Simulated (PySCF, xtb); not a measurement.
siletan-3-ol (C3H8OSi), SMILES OC1C[SiH2]C1. One conformer was computed; it need not be the lowest.

Harmonic wavenumbers (cm⁻¹) from GFN2-xTB (xtb) at its own minimum, in rising order: 79, 290, 368, 411, 450, 452, 505, 609, 694, 723, 761, 780, 820, 904, 1006, 1028, 1066, 1158, 1178, 1201, 1226, 1290, 1343, 1458, 1465, 2257, 2274, 2851, 2998, 3006, 3015, 3022, 3554.

**Question.** What does PBE-D3(BJ)/def2-SVP (PySCF 2.14.0) give at its own minimum? (The exact figures need the calculation; the answer reports its results.)

**Answer.** 131, 285, 362, 402, 445, 493, 496, 639, 692, 721, 764, 848, 860, 923, 938, 988, 1024, 1046, 1119, 1142, 1214, 1285, 1348, 1352, 1393, 2157, 2168, 2883, 2994, 3001, 3077, 3087, 3691. Paired by order, the mean absolute difference is 42 cm⁻¹ and the zero-point energies are 63.2 and 62.9 kcal/mol.
